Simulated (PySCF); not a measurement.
Electric field gradients of `C[S][Ag]<-[P](C)(C)C`, C4H12AgPS

Bonds: Ag1-P2, Ag1-S15, P2-C3, P2-C4, P2-C5, S15-C16. C3 carries H6, H7, H8; C4 carries H9, H10, H11; C5 carries H12, H13, H14; C16 carries H17, H18, H19.

Method: field gradients with picture change at PBE0/pcSseg-1 (x2c-TZVPall-2c with s functions decontracted on Ag), spin–orbit X2C-1e with SNSO screening, isolated molecule, Gaussian nuclear model, PBE0-D3(BJ)/def2-SVP geometry; PySCF 2.14.0.

Quadrupole moments (barn): 33S -0.0678.

**Question.** Give Vzz, the asymmetry η and eQq/h.

**Answer.** 
| nucleus | atoms | Vzz (au) | η | eQq/h (MHz) |
| --- | --- | --- | --- | --- |
| 33S | S15 | 2.286 | 0.73 | -36.4 |

**Question.** What do the heavy atoms' gradients become without picture change?

**Answer.** 
```tsv
atoms	with picture change	without
Ag1	-2.760	-3.234
```

Vzz in au. Without picture change the untransformed operator acts on decoupled orbitals, whose amplitude near the nucleus is too large.

The PySCF run behind this (19 atoms in its input) took 8.9 min (wall time) on one thread of Arm Neoverse V1, with a peak memory of 2 GiB. The host was shared with other jobs, which can slow a run.
